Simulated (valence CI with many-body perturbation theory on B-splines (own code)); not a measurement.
Energy levels of Lr LXXXIX

Method: configuration interaction combined with many-body perturbation theory (CI+MBPT): five valence electrons over a frozen Dirac-Fock core [Ne], radial functions for each j: 11 s, 11 p, 10 d, 8 f, 5 g, 2 h, with the one-electron correlation potential Σ1, the two-electron term Σ2, the three-electron term Σ3, Breit, model QED; selected CI, second order for the rest, scaled by the run's own slope (own B-spline code, finite nucleus).

The last digits are not significant, and no measured levels were compared; by estimate large intervals hold to a few tenths of a per cent, small ones and those within an open d or f shell to about a per cent. Among the levels kept, up to 3600 cm⁻¹ of a level comes from second order outside the variational space, and about a tenth of that is noise between levels of different J, which matters for small intervals.

Levels 91 to 135 of 175, with energies above the lowest level, (3s^2 3p1/2^2 3p3/2) J=3/2. "Leading %" is the weight of the configuration and term that name the level; weights of strongly mixed levels are sums over their largest components and can fall short. In the jj column 3d3/2^4 stands for four electrons in 3d with j = 3/2. Lifetimes count E1, E2, E3, M1 and M2 decay at the calculated energies, and are blank where another channel may lead or the interval is too uncertain; long ones can be off by a factor of two.

| No. | Configuration | Term | J | E (eV) | Leading % | g | Lifetime | Leading jj |
| --- | --- | --- | --- | --- | --- | --- | --- | --- |
| 91 | 3s 3p3 3d | 4D° | 5/2 | 4405.0 | 23 | 1.240 | 17.4 fs | 3s 3p1/2 3p3/2^2 3d3/2 (94 %) |
| 92 | 3s 3p3 3d | 4F° | 3/2 | 4420.7 | 37 | 0.825 | 13.4 fs | 3s 3p1/2 3p3/2^2 3d3/2 (92 %) |
| 93 | 3s 3p3 3d | 2G° | 7/2 | 4424.7 | 54 | 1.054 | 11.6 fs | 3s 3p1/2 3p3/2^2 3d3/2 (96 %) |
| 94 | 3s 3p3 3d | 2F° | 5/2 | 4426.5 | 28 | 1.050 | 13.3 fs | 3s 3p1/2 3p3/2^2 3d3/2 (99 %) |
| 95 | 3s 3p3 3d | 4P° | 3/2 | 4427.0 | 27 | 1.371 | 9.97 fs | 3s 3p1/2 3p3/2^2 3d3/2 (85 %) |
| 96 | 3s 3p3 3d | 2F° | 5/2 | 4430.1 | 33 | 1.000 | 12.4 fs | 3s 3p1/2 3p3/2^2 3d3/2 (92 %) |
| 97 | 3s2 3p2 3d | 2F | 7/2 | 4441.3 | 50 | 1.226 | 6.54 ps | 3s^2 3p3/2^2 3d5/2 (99 %) |
| 98 | 3s2 3p2 3d | 4F | 9/2 | 4443.0 | 65 | 1.230 | 7.22 ps | 3s^2 3p3/2^2 3d5/2 (99 %) |
| 99 | 3s 3p3 3d | 2D° | 5/2 | 4452.7 | 12 | 1.003 | 10.8 fs | 3s 3p1/2 3p3/2^2 3d3/2 (66 %) |
| 100 | 3s 3p3 3d | 2P° | 3/2 | 4459.6 | 14 | 1.192 | 12.6 fs | 3s 3p1/2 3p3/2^2 3d3/2 (70 %) |
| 101 | 3s2 3p2 3d | 2P | 1/2 | 4460.7 | 63 | 1.054 | 887 fs | 3s^2 3p3/2^2 3d5/2 (99 %) |
| 102 | 3s 3p3 3d | 4D° | 1/2 | 4465.5 | 52 | 0.354 | 9.74 fs | 3s 3p1/2 3p3/2^2 3d3/2 (90 %) |
| 103 | 3p5 | 2P° | 3/2 | 4467.4 | 18 | 1.039 | 7.41 fs | 3s^2 3p3/2 3d3/2^2 (40 %) |
| 104 | 3s 3p3 3d | 2P° | 1/2 | 4472.4 | 28 | 1.158 | 6.62 fs | 3s 3p1/2 3p3/2^2 3d3/2 (84 %) |
| 105 | 3s2 3p2 3d | 2D | 5/2 | 4489.4 | 73 | 1.186 | 7.60 ps | 3s^2 3p3/2^2 3d5/2 (99 %) |
| 106 | 3s2 3p 3d2 | 2G° | 7/2 | 4501.0 | 29 | 1.010 | 7.64 fs | 3s^2 3p3/2 3d3/2^2 (80 %) |
| 107 | 3s2 3p2 3d | 2P | 3/2 | 4503.5 | 45 | 1.190 | 266 fs | 3s^2 3p3/2^2 3d5/2 (98 %) |
| 108 | 3s2 3p2 3d | 2D | 5/2 | 4510.6 | 51 | 1.190 | 222 fs | 3s^2 3p3/2^2 3d5/2 (98 %) |
| 109 | 3s2 3p 3d2 | 4F° | 5/2 | 4520.6 | 16 | 0.996 | 5.47 fs | 3s^2 3p3/2 3d3/2^2 (52 %) |
| 110 | 3s2 3p 3d2 | 4D° | 1/2 | 4524.0 | 36 | 0.518 | 5.55 fs | 3s^2 3p3/2 3d3/2^2 (52 %) |
| 111 | 3s2 3p 3d2 | 4D° | 3/2 | 4531.4 | 12 | 1.071 | 5.83 fs | 3s^2 3p3/2 3d3/2^2 (55 %) |
| 112 | 3s2 3p 3d2 | 2P° | 3/2 | 4556.1 | 19 | 1.246 | 4.67 fs | 3s^2 3p3/2 3d3/2^2 (53 %) |
| 113 | 3s 3p2 3d2 | 6F | 3/2 | 4668.4 | 17 | 0.895 | 204 fs | 3s 3p1/2 3p3/2 3d3/2^2 (78 %) |
| 114 | 3s 3p2 3d2 | 6F | 1/2 | 4682.7 | 48 | -0.054 | 94.0 fs | 3s 3p1/2 3p3/2 3d3/2^2 (94 %) |
| 115 | 3s 3p2 3d2 | 6G | 5/2 | 4687.7 | 23 | 0.992 | 116 fs | 3s 3p1/2 3p3/2 3d3/2^2 (90 %) |
| 116 | 3s 3p3 3d | 6D° | 9/2 | 4696.9 | 46 | 1.347 | 84.0 fs | 3s 3p1/2 3p3/2^2 3d5/2 (96 %) |
| 117 | 3s 3p3 3d | 4D° | 7/2 | 4703.1 | 45 | 1.359 | 71.4 fs | 3s 3p1/2 3p3/2^2 3d5/2 (95 %) |
| 118 | 3s 3p2 3d2 | 4G | 7/2 | 4706.7 | 23 | 1.019 | 45.5 fs | 3s 3p1/2 3p3/2 3d3/2^2 (98 %) |
| 119 | 3p4 3d | 4D | 3/2 | 4720.5 | 14 | 1.077 | 28.1 fs | 3s 3p1/2 3p3/2 3d3/2^2 (54 %) |
| 120 | 3s 3p2 3d2 | 2G | 9/2 | 4726.6 | 27 | 1.080 | 75.6 fs | 3s 3p1/2 3p3/2 3d3/2^2 (99 %) |
| 121 | 3p4 3d | 2F | 7/2 | 4727.2 | 22 | 1.067 | 24.3 fs | 3p1/2^2 3p3/2^2 3d3/2 (65 %) |
| 122 | 3p4 3d | 4P | 1/2 | 4730.6 | 34 | 1.612 | 29.4 fs | 3p1/2^2 3p3/2^2 3d3/2 (64 %) |
| 123 | 3s 3p3 3d | 4G° | 11/2 | 4733.4 | 97 | 1.241 | 109 fs | 3s 3p1/2 3p3/2^2 3d5/2 (97 %) |
| 124 | 3s 3p3 3d | 4F° | 9/2 | 4735.9 | 60 | 1.236 | 87.5 fs | 3s 3p1/2 3p3/2^2 3d5/2 (96 %) |
| 125 | 3s 3p3 3d | 4D° | 1/2 | 4737.1 | 40 | 0.951 | 65.8 fs | 3s 3p1/2 3p3/2^2 3d5/2 (90 %) |
| 126 | 3p4 3d | 4D | 5/2 | 4738.5 | 22 | 1.064 | 16.0 fs | 3p1/2^2 3p3/2^2 3d3/2 (69 %) |
| 127 | 3p4 3d | 2D | 3/2 | 4747.9 | 20 | 0.861 | 26.4 fs | 3s 3p1/2 3p3/2 3d3/2^2 (63 %) |
| 128 | 3s 3p3 3d | 4D° | 5/2 | 4756.4 | 35 | 1.337 | 64.3 fs | 3s 3p1/2 3p3/2^2 3d5/2 (92 %) |
| 129 | 3s 3p2 3d2 | 4P | 3/2 | 4766.6 | 14 | 1.183 | 14.7 fs | 3s 3p1/2 3p3/2 3d3/2^2 (82 %) |
| 130 | 3s 3p3 3d | 4D° | 3/2 | 4766.7 | 35 | 1.201 | 48.9 fs | 3s 3p1/2 3p3/2^2 3d5/2 (96 %) |
| 131 | 3s 3p2 3d2 | 4G | 5/2 | 4767.2 | 26 | 0.926 | 11.3 fs | 3s 3p1/2 3p3/2 3d3/2^2 (94 %) |
| 132 | 3s 3p3 3d | 2S° | 1/2 | 4767.3 | 43 | 1.471 | 56.3 fs | 3s 3p1/2 3p3/2^2 3d5/2 (95 %) |
| 133 | 3s 3p3 3d | 2F° | 7/2 | 4767.9 | 47 | 1.119 | 58.9 fs | 3s 3p1/2 3p3/2^2 3d5/2 (81 %) |
| 134 | 3s 3p3 3d | 4D° | 5/2 | 4768.5 | 29 | 1.301 | 48.3 fs | 3s 3p1/2 3p3/2^2 3d5/2 (85 %) |
| 135 | 3s 3p2 3d2 | 2G | 7/2 | 4774.8 | 26 | 0.946 | 12.1 fs | 3s 3p1/2 3p3/2 3d3/2^2 (95 %) |

Run time: the run behind this took 2.5 min of wall time on one thread of Arm Neoverse V1. The host was shared, so the time is rough.
